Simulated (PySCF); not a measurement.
Lowest singlet excitation (eV) of eight silicon and germanium compounds: TDDFT-PBE beside TDDFT-B3LYP, computed with PySCF for isolated molecules in the bases named; differences from unrounded values. The eight are the first of their class met in an unordered collection, after screening for sound electronic states; none was chosen by its value. Each molecule has one DFT geometry for both levels.

| molecule | basis | TDDFT-B3LYP | TDDFT-PBE | difference |
|---|---|---|---|---|
| Si(H)(F)(OMe)(NH2) (CH6FNOSi), SMILES CO[SiH](N)F | def2-SVPD | 6.90 | 6.52 | -0.39 |
| C₃H₉NSi₂, SMILES [SiH2]([SiH3])CCC#N | def2-SVPD | 6.76 | 6.26 | -0.49 |
| C4H5NSi, SMILES N[SiH](C#C)C#C | def2-SVPD | 5.58 | 4.90 | -0.67 |
| CH6ClFOSi2, SMILES C[Si@@](O)(Cl)[SiH2]F | def2-SVPD | 5.92 | 5.40 | -0.52 |
| FH₆NOSi₂, SMILES [Si@@H](F)(N[SiH3])O | def2-SVPD | 6.50 | 5.99 | -0.51 |
| ClFH4SSi2, SMILES F[SiH2]S[SiH2]Cl | def2-SVPD | 6.06 | 5.67 | -0.39 |
| Si(OH)3(SeH) (H4O3SeSi), SMILES [SeH][Si](O)(O)O | def2-SVPD | 5.33 | 4.95 | -0.38 |
| C2H6ClFSi, SMILES F[C@@H](Cl)C[SiH3] | def2-SVPD | 7.09 | 6.76 | -0.34 |

TDDFT-PBE lies below TDDFT-B3LYP in 8 and above it in 0 of the eight; the mean signed difference is -0.46 and the largest -0.67 eV.
